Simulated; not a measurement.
Two structures of CH₅BClN, singlet, reached by relaxing down either side of one saddle point (PBE0-D4/def2-TZVP). Energies are electronic, without zero-point energy. Computed with an electronic-structure code (basis: def2-TZVPP and def2-QZVPP); correlated methods freeze the cores. Extrapolation: Hartree–Fock as exp(−7.88 √X), correlation as X^−2.97. First:

B1  (-1.265, -0.354, 0.278)
Cl2  (-2.923, 0.039, -0.204)
N3  (-0.207, 0.306, -0.314)
C4  (1.192, 0.095, -0.026)
H5  (-0.397, 1.005, -1.016)
H6  (-1.091, -1.188, 1.113)
H7  (1.666, 1.008, 0.345)
H8  (1.738, -0.237, -0.915)
H9  (1.288, -0.674, 0.740)
(Å)

Second:

B1  (-0.853, -1.070, 1.009)
Cl2  (-1.930, 1.398, -1.490)
N3  (0.074, -0.462, 0.461)
C4  (1.209, 0.161, -0.091)
H5  (-1.318, 0.602, -0.669)
H6  (-1.752, -1.629, 1.510)
H7  (1.188, 1.240, 0.085)
H8  (1.259, -0.002, -1.171)
H9  (2.123, -0.239, 0.357)
(Å)

Problem. Which bonds change from the first to the second?

Solution. CH₅BClN ([CH3][NH][BH][Cl]) → CH₄BN ([BH][N][CH3]) + HCl; bonds formed: Cl2–H5; bonds broken: B1–Cl2, N3–H5.

Problem. Give the saddle point's structure and its height above each. (An estimate is asked for; the value comes from the calculation.)

Solution. By the calculation: 68.31 kcal/mol above the first and 20.22 kcal/mol above the second (CCSD(T) at an estimated basis limit (MP2 extrapolated from triple and quadruple zeta, plus CCSD(T) − MP2 in triple zeta)).
| atom | x (Å) | y (Å) | z (Å) |
| --- | --- | --- | --- |
| B1 | -1.0434 | -0.6824 | 0.6157 |
| Cl2 | -2.5390 | 0.7214 | -0.8567 |
| N3 | -0.0573 | -0.0745 | 0.0701 |
| C4 | 1.3417 | 0.1528 | -0.0754 |
| H5 | -1.0444 | 0.5573 | -0.6102 |
| H6 | -1.8087 | -1.3356 | 1.2189 |
| H7 | 1.5794 | 1.1946 | 0.1509 |
| H8 | 1.6506 | -0.0451 | -1.1042 |
| H9 | 1.9212 | -0.4886 | 0.5909 |

The T1 diagnostic stays at or below 0.015.

Labels in which every atom is bracketed show which atoms are joined, not bond orders.

For scale, one of the runs: CCSD(T)/def2-TZVPP, 205 basis functions, launched by `dft run in.yaml --threads 4 --pin off --events-out ev --progress --plain --max-ram 9574MiB`. The run took 54 s on 4 CPU threads of an Intel Xeon (shared host), with 2.7 GiB of host memory at its peak.
